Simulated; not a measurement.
Ce III, 56 electrons, occupied as [Kr] 4d10 4f2 5s2 5p5.75 5f0.25 (fractional occupations, a model configuration).

Calculated with a radial shooting solver on a logarithmic mesh with Libxc functionals: non-relativistic Kohn-Sham, BLYP, spin-unpolarised, spherical densities, point nucleus; relativity is left out, which matters for an element this heavy.

Energy parts (eV):
total: -233179.06
kinetic: 233111.84
electron-nucleus: -551563.71
Hartree: 90794.54
exchange-correlation: -5521.73

Orbitals (lengths in bohr, moments of r in powers of bohr; <r^-3> diverges for s and p1/2; r(90%) holds 90 % of the orbital's charge):
orbital  occ.  eigenvalue (eV)  r(90%)      <r^4>      <r>  <r^-3>
1s          2        -38312.59  0.0465  2.122e-06  0.02618       -
2s          2        -5962.664   0.172  0.0003675   0.1121       -
2p          6        -5640.499   0.154  0.0002367  0.09527    6534
3s          2        -1286.580   0.429    0.01449   0.2935       -
3p          6        -1147.244   0.423    0.01356   0.2833    1277
3d         10        -887.6530   0.397    0.01034   0.2541   213.0
4s          2        -263.6509   0.961     0.3721   0.6698       -
4p          6        -211.7886    1.00     0.4398   0.6907   272.0
4d         10        -120.9325    1.12     0.6838   0.7470   37.27
4f          2         -17.1644    1.94      7.595    1.114   4.236
5s          2         -47.8789    2.32      12.50    1.612       -
5p       5.75         -34.1008    2.64      20.95    1.812   38.30
5f       0.25          -5.0261    9.71       3656    6.580  0.1022

The highest occupied level is 5f at -5.026 eV. Virial ratio -V/T = 2.00029.

Cost: the calculation behind this needed 0.16 s of wall time on one thread of Arm Neoverse N1. The host was shared with other jobs, which can slow a run.
